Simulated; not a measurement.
Input:

Input:
```yaml
crystal:
  periodic: [false, false, false]
  atoms:
    - {symbol: Sn, position_ang: [0.00310420, -0.00192177, 0.34435198]}
    - {symbol: F, position_ang: [0.69626342, 1.27270737, -0.95581460]}
    - {symbol: F, position_ang: [-0.71350896, -1.26203088, -0.95725199]}
basis:
  gaussian:
    orbitals: def2-TZVPD
hamiltonian:
  xc: {name: CAM-B3LYP}
magnetization: {spin_polarized: true, initial_magnetization: 2}
```

Q: Predict the final energy.

A: -413.98103 Eh (CAM-B3LYP/def2-TZVPD) for the unrestricted triplet (⟨S²⟩ = 2.006), an excited state: the ground state of SnF2 is a singlet. The basis has 136 functions.
